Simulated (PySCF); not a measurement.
H2MgOSe, singlet, geometry from GFN2-xTB (such geometries of metal compounds can be far from the true shape).

Input for PySCF:
```python
from pyscf import gto, scf, dft
from pyscf.prop import polarizability

mol = gto.M(
    atom='''
Mg    0.89902120   -0.75009780   -0.18099896
O     2.15563891   -1.84660381   -0.35303935
H     2.86421580   -2.46853817   -0.44391491
Se   -0.87419050    0.76397967    0.11770526
H    -1.17510445    0.26723355    1.43823832
''',
    basis='6-31g',
    verbose=4,
)

mf = dft.RKS(mol)
mf.xc = 'pbe'
mf.kernel()
alpha = mf.Polarizability().polarizability()[2, 2]
print('alpha_zz =', alpha)
```

Problem. Give the dipole moment at the level PBE/6-31G, polarisability (PySCF).

Solution. 2.55 D

Problem. Estimate the total energy that PBE/6-31G, polarisability returns for this input.

Solution. -2677.1429 Eh

Problem. Predict the HOMO-LUMO gap from PBE/6-31G, polarisability.

Solution. 3.73 eV

Problem. Give the nuclear repulsion energy at the level PBE/6-31G, polarisability.

Solution. 184.1965 Eh

Problem. Roughly what does it cost on one core?

Solution. about 12 core-seconds (a rough figure).
